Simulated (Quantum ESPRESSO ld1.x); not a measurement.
Species: the uranium ion U2+. Configuration: [Rn] 5f4. Method: Dirac Kohn-Sham, PBE, spin-unpolarised, spherical densities, point nucleus; open shells are shared between the two j in proportion to 2j + 1; computed with ld1.x of Quantum ESPRESSO 7.5.

Unscreened Slater integrals over Kohn-Sham orbitals (hartree). Large and small components are both included.

F0(5f7/2,5f7/2): 0.58598
F2(5f7/2,5f7/2): 0.28047
F4(5f7/2,5f7/2): 0.17927
F6(5f7/2,5f7/2): 0.13021
F0(5f7/2,5f5/2): 0.59557
F2(5f7/2,5f5/2): 0.28555
F4(5f7/2,5f5/2): 0.18269
G2(5f7/2,5f5/2): 0.28527
G4(5f7/2,5f5/2): 0.18255
G6(5f7/2,5f5/2): 0.13267
F0(5f7/2,6p3/2): 0.50927
F2(5f7/2,6p3/2): 0.23503
G2(5f7/2,6p3/2): 0.17459
G4(5f7/2,6p3/2): 0.12496
F0(5f7/2,6p1/2): 0.55424
G4(5f7/2,6p1/2): 0.15221
F0(5f7/2,6s1/2): 0.59124
G3(5f7/2,6s1/2): 0.19992
F0(5f5/2,5f5/2): 0.60557
F2(5f5/2,5f5/2): 0.29111
F4(5f5/2,5f5/2): 0.18647
F0(5f5/2,6p3/2): 0.51504
F2(5f5/2,6p3/2): 0.23498
G2(5f5/2,6p3/2): 0.17058
G4(5f5/2,6p3/2): 0.12273
F0(5f5/2,6p1/2): 0.56168
G2(5f5/2,6p1/2): 0.21390
F0(5f5/2,6s1/2): 0.60023
G3(5f5/2,6s1/2): 0.20058
F0(6p3/2,6p3/2): 0.47188
F2(6p3/2,6p3/2): 0.25809
F0(6p3/2,6p1/2): 0.50100
G2(6p3/2,6p1/2): 0.25872
F0(6p3/2,6s1/2): 0.52260
G1(6p3/2,6s1/2): 0.30798
F0(6p1/2,6p1/2): 0.53895
F0(6p1/2,6s1/2): 0.56812
G1(6p1/2,6s1/2): 0.38901
F0(6s1/2,6s1/2): 0.60412

The calculation behind this took 1.6 s on one thread (processor not recorded).
